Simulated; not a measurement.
Results of a calculation; reference values are marked as such.
Species: Te+. Configuration: [Kr] 4d10 5s2 5p3 (the NIST ground configuration). Code: a radial shooting solver on a logarithmic mesh with Libxc functionals. Model: scalar-relativistic Kohn-Sham, r2SCAN, spin-polarised, spherical densities, finite nucleus; open shells are filled with parallel spins first (spin-orbit coupling, left out, can overturn this in heavy ions); meta-GGA in the generalised Kohn-Sham scheme; Fermi nuclear charge, rms radius 4.7423 fm.

Local quantities along the radius. ELF = 1/(1 + alpha^2) is the electron localisation function; alpha = (tau - tau_W)/tau_unif compares the Pauli kinetic energy density with that of the uniform gas (summed over spins). tau is taken from the large components.

r (bohr)	ELF	alpha
0.001118	0.999	0.02334
0.001491	0.999	0.02357
0.001972	0.999	0.02447
0.002631	0.999	0.02630
0.003508	0.999	0.02948
0.004679	0.999	0.03482
0.006241	0.998	0.04387
0.008258	0.996	0.05943
0.01101	0.992	0.08993
0.01469	0.977	0.1545
0.01959	0.915	0.3051
0.02592	0.704	0.6487
0.03458	0.389	1.255
0.04612	0.336	1.405
0.06151	0.569	0.8703
0.08204	0.749	0.5788
0.1085	0.663	0.7127
0.1448	0.352	1.355
0.1931	0.435	1.140
0.2575	0.735	0.6004
0.3408	0.699	0.6565
0.4545	0.220	1.885
0.6062	0.463	1.077
0.8085	0.769	0.5477
1.078	0.594	0.8270
1.427	0.289	1.569
1.903	0.498	1.003
2.538	0.796	0.5063
3.385	0.706	0.6448
4.479	0.272	1.635
5.974	0.016	7.850
7.968	0.000	75.38

On this mesh the ELF has minima near r = 0.040, 0.17, 0.52, 1.4 bohr, which separate the shells, and maxima near 0.0011 (1.00), 0.082 (0.75), 0.30 (0.77), 0.81 (0.77), 2.5 (0.80).

Run time: the run behind this took 0.23 s on one thread (processor not recorded).
